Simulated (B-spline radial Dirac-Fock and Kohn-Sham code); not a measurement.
Dipole and non-dipole photoemission parameters of Ac 3s

System: the free actinium atom, [Rn] 6d1 7s2; threshold 5002.0 eV (tabulated edge). Method: Dirac-Hartree-Slater photoionisation with a Latter tail; cross sections with all multipoles, angular parameters from the dipole term and its interference with E2. Computed with a B-spline atomic structure program.

Input of the calculation (task.json; shells as n, l, electrons):

```json
{"items": [{
  "Z": 89,
  "q": 0,
  "cfg": [[1, 0, 2], [2, 0, 2], [2, 1, 6], [3, 0, 2], [3, 1, 6], [3, 2, 10], [4, 0, 2], [4, 1, 6], [4, 2, 10], [4, 3, 14], [5, 0, 2], [5, 1, 6], [5, 2, 10], [6, 0, 2], [6, 1, 6], [6, 2, 1], [7, 0, 2]],
  "A": 227,
  "rrms": 5.6697,
  "do": "xps",
  "hv": [59.0, 62.6, 67.6, 73.8, 79.6, 169.0, 200, 204.0, 300, 343.0, 600, 645.0, 713.0, 800, 985.0, 1240.0, 1253.6, 1640.0, 1840.0, 1890.0, 2780.0, 2984.4, 3570.0, 7010.0, 7850.0, 8480.0, 9251.7, 11700.0, 12000],
  "edges": {"K": 106755.0, "L1": 19840.0, "L2": 19083.0, "L3": 15871.0, "M1": 5002.0, "M2": 4656.0, "M3": 3909.0, "M4": 3370.0, "M5": 3219.0, "N1": 1269.0, "N2": 1080.0, "N3": 890.0, "N4": 675.0, "N5": 639.0, "N6": 319.0, "N7": 319.0, "O1": 272.0, "O2": 215.0, "O3": 167.0, "O4": 80.0, "O5": 80.0}
}]}
```

Command: `python xray2_run.py task.json out`

For linearly polarised light dσ/dΩ = σ/(4π) [1 + β P₂(cos θ) + (δ + γ cos²θ) sin θ cos φ], with θ from the polarisation vector and φ the angle between the beam and the projection of the electron momentum on the plane normal to the polarisation.

```
hν (eV)  σ (kb)      β       γ
   7010    8.87  1.819   0.825
   7850    7.45  1.833   0.587
   8480       ?      ?       ?
 9251.7    5.73  1.848   0.302
  11700    3.86  1.865   0.005
  12000    3.69  1.866  -0.019
```

Q: Give the values at 8480 eV.

A: σ = 6.60 kb, β = 1.841, γ = 0.444. For an s subshell δ is negligible.
